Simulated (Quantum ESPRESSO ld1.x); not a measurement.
The numbers below are computed, except where a source is named.
All-electron atom: Pu54+ in [Kr] 4d4.

Code: ld1.x of Quantum ESPRESSO 7.5. Model: scalar-relativistic Kohn-Sham, LDA (Slater exchange, Perdew-Zunger correlation), spin-polarised, spherical densities, point nucleus; open shells are filled with parallel spins first.

Energy parts (eV):
part                      energy
total                  -744588.3
kinetic                 895987.2
electron-nucleus      -1773870.3
Hartree                 143010.8
exchange-correlation     -9716.0

Orbitals (lengths in bohr, moments of r in powers of bohr; <r^-3> diverges for s and p1/2):
| orbital | occ. | eigenvalue (eV) | <r^-3> |
|---|---|---|---|
| 1s up | 1 | -125217 | - |
| 1s down | 1 | -125216 | - |
| 2s up | 1 | -25953.3 | - |
| 2s down | 1 | -25947.2 | - |
| 2p up | 3 | -21894.3 | 52130 |
| 2p down | 3 | -21888.9 | 52150 |
| 3s up | 1 | -8664.35 | - |
| 3s down | 1 | -8660.14 | - |
| 3p up | 3 | -7535.92 | 13130 |
| 3p down | 3 | -7531.37 | 13130 |
| 3d up | 5 | -6620.23 | 1434 |
| 3d down | 5 | -6614.51 | 1434 |
| 4s up | 1 | -4001.75 | - |
| 4s down | 1 | -3987.54 | - |
| 4p up | 3 | -3590.12 | 4415 |
| 4p down | 3 | -3576.17 | 4408 |
| 4d up | 4 | -3227.13 | 475.5 |
| 4d down | 0 | -3213.09 | 475.1 |
| 5s up | 0 | -2286.14 | - |
| 5s down | 0 | -2279.03 | - |
| 5p up | 0 | -2098.88 | 1959 |
| 5p down | 0 | -2092.47 | 1948 |

The highest occupied level is 4d up at -3227.1 eV. Spin moment in Bohr magnetons: 4. For comparison, the ionisation energy in NIST's Atomic Spectra Database is 3290 eV (theoretical). In exact Kohn-Sham theory the highest level is minus the ionisation energy; the functional's error, spin-orbit coupling or QED terms that a run lacks, the filling of open shells and the uncertainty of a tabulated value can all part the two.

Beside tabulated values, note that scalar-relativistic runs lack spin-orbit coupling.

Timing: the calculation behind this took 0.87 s on one thread (processor not recorded).
